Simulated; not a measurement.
Values are calculated unless marked as measured or tabulated.
Correlation energies from several functionals, in hartree. Species: Cu+ [Ar] 3d10; Rg [Rn] 5f14 6d10 7s1; As23+ [Ne]; Pb4+ [Xe] 4f14 5d10; Li [He] 2s1. Level of theory: non-relativistic Kohn-Sham, PBE, spin-polarised, spherical densities, point nucleus (a radial shooting solver on a logarithmic mesh with Libxc functionals). Every spin shell is full or empty, so the densities are truly spherical. Functionals are evaluated on that one density, not self-consistently.

PW92: Cu+ -2.5138; Rg -12.087; As23+ -1.1699; Pb4+ -8.3682; Li -0.15072
PZ: Cu+ -2.5092; Rg -12.103; As23+ -1.1723; Pb4+ -8.3754; Li -0.15009
Chachiyo: Cu+ -2.4748; Rg -11.967; As23+ -1.1601; Pb4+ -8.2801; Li -0.14757
PBE: Cu+ -1.3261; Rg -7.3495; As23+ -0.43480; Pb4+ -4.9276; Li -0.051003
PBEsol: Cu+ -1.5187; Rg -8.1628; As23+ -0.51951; Pb4+ -5.5060; Li -0.064390
LYP: Cu+ -1.3502; Rg -6.1981; As23+ -0.47982; Pb4+ -4.3245; Li -0.053766
AM05: Cu+ -2.3143; Rg -11.469; As23+ -1.0600; Pb4+ -7.8958; Li -0.13163
OP (B88): Cu+ -1.3063; Rg -6.1180; As23+ -0.49890; Pb4+ -4.2623; Li -0.061891
revTPSS: Cu+ -1.3502; Rg -7.3933; As23+ -0.44487; Pb4+ -4.9620; Li -0.052254
Tao-Mo: Cu+ -1.2637; Rg -7.2214; As23+ -0.39954; Pb4+ -4.8203; Li -0.034623

Cost: 5 timed runs behind this took 0.06 to 0.25 s of wall time each (median 0.13 s), on one thread (processor not recorded).
